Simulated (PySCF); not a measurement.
Isomers of C3H8Si2, one GFN2-xTB conformer each. Single-point energies are computed at PBE0/pcSseg-1 (PySCF, gas phase, no added dispersion term), electronic only.

Question: Rank them by PBE0/pcSseg-1 energy, lowest first (kcal/mol).
A. `[CH:1]#[C:2][SiH2:3][CH2:4][SiH3:5]` with C2–Si3–C4–Si5 -65°
B. `[SiH3:1][SiH2:2][CH:3]1[CH:4]=[CH:5]1` with Si1–Si2–C3–C4 -28°
C. `CC#C[SiH2][SiH3]`

Answer: C (0.0), A (0.4), B (31.0).

As drawn, the lowest has a C≡C bond, which the highest lacks; the highest has a three-membered ring and a C=C bond outside aromatic rings, which the lowest lacks. Neighbours under 2.5 kcal/mol apart (CC#C[SiH2][SiH3] and C#C[SiH2]C[SiH3]) can change places with a better method, another conformer or zero-point energy. GFN2-xTB itself gives, in the same order: 0.0, 7.2, 29.9. Both levels put the same isomer lowest; measured from each level's own lowest isomer, the values differ by up to 6.8 kcal/mol (C#C[SiH2]C[SiH3]: 7.2 against 0.4).

Which frontier levels, dipoles and rotational constants go with these structures?

| SMILES | HOMO (eV, PBE0/pcSseg-1) | LUMO (eV) | dipole (D) | A, B, C (MHz) |
| --- | --- | --- | --- | --- |
| CC#C[SiH2][SiH3] | -7.52 | 0.06 | 1.36 | 7066, 1140, 1010 |
| C#C[SiH2]C[SiH3] | -8.16 | -0.04 | 0.54 | 4540, 1704, 1344 |
| [SiH3][SiH2]C1C=C1 | -6.98 | -0.43 | 1.18 | 4808, 2040, 1622 |

Cost: 3 timed runs behind this (PBE0/pcSseg-1 NMR shielding; inputs of 13 atoms) took 13 to 24 s of wall time each, on one thread of Arm Neoverse N1 or Intel Xeon Platinum 8488C (where recorded). Some hosts were shared with other jobs.
